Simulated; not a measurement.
Results of a calculation; reference values are marked as such.
Ra I, configuration [Rn] 7s2 (the NIST ground configuration). Level of theory: Dirac Kohn-Sham, relativistic LDA (MacDonald-Vosko exchange, VWN5 correlation), spin-unpolarised, spherical densities, finite nucleus; Fermi nuclear charge, rms radius 5.7211 fm (a radial shooting solver on a logarithmic mesh with Libxc functionals).

Spin-orbit splittings of the eigenvalues, e(l+1/2) - e(l-1/2), with zeta = 2 splitting/(2l+1) and mean radii in bohr:

2p: occ. 6; splitting (eV) 3029; zeta (eV) 2019; <r> j=l-1/2 0.04944; <r> j=l+1/2 0.05907
3p: occ. 6; splitting (eV) 690.3; zeta (eV) 460.2; <r> j=l-1/2 0.1485; <r> j=l+1/2 0.1660
3d: occ. 10; splitting (eV) 144.1; zeta (eV) 57.64; <r> j=l-1/2 0.1434; <r> j=l+1/2 0.1486
4p: occ. 6; splitting (eV) 176.1; zeta (eV) 117.4; <r> j=l-1/2 0.3440; <r> j=l+1/2 0.3796
4d: occ. 10; splitting (eV) 32.91; zeta (eV) 13.17; <r> j=l-1/2 0.3785; <r> j=l+1/2 0.3894
4f: occ. 14; splitting (eV) 8.221; zeta (eV) 2.349; <r> j=l-1/2 0.3851; <r> j=l+1/2 0.3907
5p: occ. 6; splitting (eV) 38.94; zeta (eV) 25.96; <r> j=l-1/2 0.7692; <r> j=l+1/2 0.8508
5d: occ. 10; splitting (eV) 5.554; zeta (eV) 2.222; <r> j=l-1/2 0.9798; <r> j=l+1/2 1.011
6p: occ. 6; splitting (eV) 5.640; zeta (eV) 3.760; <r> j=l-1/2 1.917; <r> j=l+1/2 2.180

The calculation behind this took 0.23 s of wall time on one thread (processor not recorded).
